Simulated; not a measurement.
A made-up structure of CHB$_{2}$F, singlet:

```xyz
5
angstrom
B -0.2930 1.2858 -0.3802
C -0.0055 0.0235 -0.0087
B 0.2845 -1.2489 0.3688
F 0.2305 2.5304 0.1202
H -0.5435 2.3856 -0.7038
```

It is relaxed with PBE-D4/def2-SVP and then PBE0-D4/def2-TZVP. Atoms count as bonded within 1.22 times the sum of their covalent radii (H–H: 0.88 Å). The end point is not checked to be a true minimum.

Does its bonding change? (Judge from chemistry; the calculation decides.)

By the calculation: No: no bond forms or breaks.

Where it ends: The first stage lowers the energy by 3.80 eV in 11 steps. It ends as CHB₂F ([B][C][BH][F]):
B1  (-0.146, 1.557, -0.236)
C2  (-0.193, 0.076, -0.212)
B3  (0.341, -1.057, 0.419)
F4  (0.574, 2.388, 0.496)
H5  (-0.903, 2.011, -1.071)
(Å)

Labels in which every atom is bracketed show which atoms are joined, not bond orders.

For scale, one of the runs: PBE0-D4/def2-TZVP relaxation, 130 basis functions, launched by `dft run in.yaml --threads 2 --pin off --events-out ev --progress --plain --max-ram 4352MiB`. Hardware: 2 CPU threads of an Arm Neoverse V1, shared host. Wall time about 11 s.
